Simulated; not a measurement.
Q: Charge is removed step by step from the 2p1/2 level of the thorium ion Th85+, starting from [He] 2s2 2p(1/2: 1, 3/2: 0). Level of theory: Dirac Kohn-Sham, PBEsol, spin-unpolarised, spherical densities, finite nucleus; Fermi nuclear charge, rms radius 5.7848 fm (a radial shooting solver on a logarithmic mesh with Libxc functionals). At the starting occupation the eigenvalue is -29796 eV. Estimate the energy to remove one whole electron from this level, the eigenvalue at the end, and how far E(n) bends from a straight line.

A: Delta-SCF 30051 eV; final eigenvalue -30304 eV; the deviation from the straight line is -63.531 eV at 0.5 electron removed, the largest on the grid computed. Slater's transition state (half an electron removed) gives 30051 eV. Integrating minus the eigenvalue over the occupation (Janak's theorem) gives 30051 eV. The mean slope of the eigenvalue, de/dn, is 508 eV per electron. Ionisation energy of Th85+ in the NIST Atomic Spectra Database: 29970 eV (theoretical).

Beside tabulated values, note that spin-unpolarised runs miss the spin-polarisation part of the exchange energy of open shells.

Time and hardware: 5 timed runs behind this needed 0.02 to 0.03 s of wall time each (median 0.03 s), on one thread (processor not recorded).
